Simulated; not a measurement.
Polarisabilities and homonuclear dispersion coefficients (atomic units). All-electron calculation, scalar-relativistic Kohn-Sham, exchange-only LDA, spin-polarised, spherical densities, finite nucleus; open shells are filled with parallel spins first (spin-orbit coupling, left out, can overturn this in heavy ions); Fermi nuclear charge, rms radius of each element as measured or else 0.836 A^(1/3) + 0.57 fm. Program: a radial shooting solver on a logarithmic mesh with Libxc functionals. Response by self-consistent Sternheimer equations with the Hartree and adiabatic exchange-only LDA kernel, the relativistic mass of each level held fixed and spin-orbit coupling left out. For heavy and open-shell atoms this level of theory can miss by tens of per cent. "Uncoupled" leaves out the induced potential. Quadrupole and octupole values are given only where no p, d or f shell is open.

| species | configuration | alpha1 (bohr^3) | alpha1, uncoupled | alpha2 (bohr^5) | alpha3 (bohr^7) | C6 | C8 | recommended alpha1 |
|---|---|---|---|---|---|---|---|---|
| Lr+ | [Rn] 5f14 7s2 | 48.06 | 85.44 | 679.4 | 7488 | 494.5 | 29640 | - |
| Cd+ | [Kr] 4d10 5s1 | 22.59 | 36.11 | 115.1 | 1288 | 136.0 | 3939 | - |
| Ce3+ | [Xe] 4f1 | 7.768 | 13.81 | - | - | 47.82 | - | - |
| Ga | [Ar] 3d10 4s2 4p1 | 77.20 | 99.24 | - | - | 650.1 | - | 50 +/- 3 |
| Ca | [Ar] 4s2 | 160.6 | 311.8 | 3822 | 106600 | 2219 | 274100 | 160.8 +/- 4 |
| Am+ | [Rn] 5f7 7s1 | 60.78 | 116.3 | - | - | - | - | - |
| Gd | [Xe] 4f7 5d1 6s2 | 158.2 | 322.3 | - | - | 2447 | - | 158 +/- 20 |

Recommended values: Schwerdtfeger and Nagle, table of static dipole polarisabilities (2023 update), measured or computed.

Time and hardware: 7 timed runs behind this took 0.61 to 2.8 s of wall time each (median 1.7 s), on one thread (processor not recorded).
